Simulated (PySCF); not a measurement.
The aim was a calculation of H₄P (SMILES [PH4+]), charge +1, singlet, geometry from GFN2-xTB with DF-MP2/aug-cc-pVDZ run with PySCF.

The PySCF input:
```python
from pyscf import gto, scf, mp

mol = gto.Mole()
mol.atom = '''
    P    -0.000000   -0.000000   -0.000000
    H    -0.009873    1.282593   -0.495151
    H     1.126861   -0.652796   -0.440861
    H    -1.118261   -0.669096   -0.438315
    H     0.001273    0.039299    1.374326
'''
mol.basis = 'aug-cc-pvdz'
mol.charge = 1
mol.spin = 0
mol.verbose = 4
mol.build()

mf = scf.RHF(mol)
mf = mf.density_fit(auxbasis='def2-universal-jkfit')
mf.kernel()

pt = mf.MP2(frozen=5)
pt.kernel()
print('E(MP2) = %.10f' % pt.e_tot)
```

Output, abridged:

```
PySCF version 2.14.0

[INPUT] verbose = 4
[INPUT] num. atoms = 5
[INPUT] num. electrons = 18
[INPUT] charge = 1
[INPUT] spin (= nelec alpha-beta = 2S) = 0
[INPUT] symmetry False subgroup None
[INPUT] Mole.unit = angstrom
[INPUT] Symbol           X                Y                Z      unit          X                Y                Z       unit  Magmom
[INPUT]  1 P      0.000000000000   0.000000000000   0.000000000000 AA    0.000000000000   0.000000000000   0.000000000000 Bohr   0.0
[INPUT]  2 H     -0.009873000000   1.282593000000  -0.495151000000 AA   -0.018657266028   2.423749499284  -0.935699780305 Bohr   0.0
[INPUT]  3 H      1.126861000000  -0.652796000000  -0.440861000000 AA    2.129458670454  -1.233605655212  -0.833106549002 Bohr   0.0
[INPUT]  4 H     -1.118261000000  -0.669096000000  -0.438315000000 AA   -2.113207025782  -1.264408191042  -0.828295306289 Bohr   0.0
[INPUT]  5 H      0.001273000000   0.039299000000   1.374326000000 AA    0.002405621357   0.074264346969   2.597099745869 Bohr   0.0

nuclear repulsion = 24.5074162051088
number of shells = 28
number of NR pGTOs = 94
number of NR cGTOs = 63
basis = aug-cc-pvdz
ecp = {}

******** <class 'pyscf.df.df_jk.DFRHF'> ********
method = DFRHF
initial guess = minao
damping factor = 0
level_shift factor = 0
DIIS = <class 'pyscf.scf.diis.CDIIS'>
diis_start_cycle = 1
diis_space = 8
diis_damp = 0
SCF conv_tol = 1e-09
SCF conv_tol_grad = None
SCF max_cycles = 50
direct_scf = False
Set gradient conv threshold to 3.16228e-05
Initial guess from minao.
******** <class 'pyscf.df.df.DF'> ********
auxbasis = def2-universal-jkfit
init E= -342.920999769836
  HOMO = -0.514102442200862  LUMO = 0.0237674810505388  gap/eV = 14.63619
cycle= 1 E= -342.737772981152  delta_E= 0.183  |g|= 0.315  |ddm|= 1.87
  HOMO = -0.88693778694976  LUMO = -0.138405890563405  gap/eV = 20.36859
cycle= 2 E= -342.783403531858  delta_E= -0.0456  |g|= 0.0748  |ddm|=  0.5
  HOMO = -0.839341588717932  LUMO = -0.124044309890851  gap/eV = 19.46423
cycle= 3 E= -342.786094143188  delta_E= -0.00269  |g|= 0.0211  |ddm|= 0.177
  HOMO = -0.840974557129049  LUMO = -0.123249466417905  gap/eV = 19.53029
cycle= 4 E= -342.786394300729  delta_E= -0.0003  |g|= 0.00386  |ddm|= 0.0522
  HOMO = -0.84192694626434  LUMO = -0.123433913255151  gap/eV = 19.55119
cycle= 5 E= -342.786405318324  delta_E= -1.1e-05  |g|= 0.000489  |ddm|= 0.0275
  HOMO = -0.841986248609251  LUMO = -0.123457158155128  gap/eV = 19.55217
cycle= 6 E= -342.786405500406  delta_E= -1.82e-07  |g|= 3.89e-05  |ddm|= 0.00424
  HOMO = -0.841990640171096  LUMO = -0.123460484298355  gap/eV = 19.55220
cycle= 7 E= -342.786405501318  delta_E= -9.12e-10  |g|= 2.74e-06  |ddm|= 0.000177
  HOMO = -0.841990342633949  LUMO = -0.123460532242646  gap/eV = 19.55219
Extra cycle  E= -342.786405501323  delta_E= -5.12e-12  |g|= 6.44e-07  |ddm|= 1.8e-05
converged SCF energy = -342.786405501323

******** <class 'pyscf.mp.dfmp2.DFRMP2'> ********
nocc = 9, nmo = 63
E(DFRMP2) = -342.927653841424  E_corr = -0.141248340101012
E(SCS-DFRMP2) = -342.937308954232  E_corr = -0.15090345290941
E_corr(same-spin) = -0.02145525601362
E_corr(oppo-spin) = -0.119793084087392
E(MP2) = -342.9276538414
```

Task: Find the mistake and give the fix.

Result: frozen was passed through mf.MP2(...) on a density-fitted mean field. The run ends without an error, but with the wrong result: -342.92765 Eh against -342.91760 Eh for the correct input (-6.31 kcal/mol). Signs: MP2 correlation energy -0.1412 Eh in place of -0.1312 Eh. Mend: mp.MP2(mf, frozen=5).
```diff
-pt = mf.MP2(frozen=5)
+pt = mp.MP2(mf, frozen=5)
 pt.kernel()
```
